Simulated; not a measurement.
Reactions of `F[Si](Cl)(Br)Br`.

Calculated with an electronic-structure code (gas phase, PBE0-D4/def2-TZVP geometries, no zero-point term in ΔE). CCSD(T)/CBS adds triple-zeta CCSD(T) − MP2 to the extrapolated MP2 energy (def2 sets, frozen cores). This one scheme is used for every species, atoms too. No spin–orbit coupling; open shells (•) take unrestricted orbitals. Spin–orbit coupling would lower the free atoms: a little for Cl, F, Si; clearly for Br. Elements past krypton have def2 core potentials. Bonds to Br, Sn are less sure, by a few kJ/mol each and by 10 to 20 or more in all where they break to atoms, as the def2 sets lack core-valence functions. Scalar relativity is left out up to krypton. One conformer a species, not always the lowest.

```tsv
reaction	CCSD(T)/CBS(def2) (kcal/mol)
`F[Si](Cl)(Br)Br` → `Cl[Si]Br` + `FBr`	?
`F[Si](Cl)(Br)Br` + HBr → `Cl[Si](Br)(Br)Br` + H–F	11.5
`F[Si](Cl)(Br)Br` + `O[CH2][SnH2][OH]` → `O[Si](F)(Br)Br` + `O[CH2][SnH2][Cl]`	-22.1
`F[Si](Cl)(Br)Br` → 2 Br• + Cl• + F• + Si•	406.7
`F[Si](Cl)(Br)Br` → Br• + `F[Si](Cl)Br`•	100.9
`F[Si](Cl)(Br)Br` + H–F → `F[Si](F)(Br)Br` + HCl	?
`F[Si](Cl)(Br)Br` + CH₄ → `C[Si](F)(Cl)Br` + HBr	17.7
`F[Si](Cl)(Br)Br` + NH₃ → `N[Si](F)(Cl)Br` + HBr	3.7
`F[Si](Cl)(Br)Br` + H₂O → `O[Si](Cl)(Br)Br` + H–F	?
`F[Si](Cl)(Br)Br` + H–F → `F[Si](F)(Cl)Br` + HBr	-12.8
```

(1) Fill in the missing values. (Best estimate.)

Largest T1 diagnostic: 0.012, for `O[CH2][SnH2][OH]`.

Results:

(1) The program gave: `F[Si](Cl)(Br)Br` → `Cl[Si]Br` + `FBr`: +147.6 kcal/mol; `F[Si](Cl)(Br)Br` + H–F → `F[Si](F)(Br)Br` + HCl: -11.4 kcal/mol; `F[Si](Cl)(Br)Br` + H₂O → `O[Si](Cl)(Br)Br` + H–F: +7.6 kcal/mol.

Wall-clock times of runs on species here (2 to 10 atoms): PBE0-D4/def2-TZVP vibrational analysis (17 runs), 0.8 s to 2.5 min each on 2 to 4 threads, plus one NVIDIA H100 GPU for one of the runs; PBE0-D4/def2-TZVP relaxation (19 runs), 0.65 to 70 s each on 2 to 4 threads, plus one NVIDIA H100 GPU for one of the runs. They ran on various AMD EPYC and Arm Neoverse processors (where recorded). Some hosts and some GPUs were shared, so the times are rough. The program was a development build.
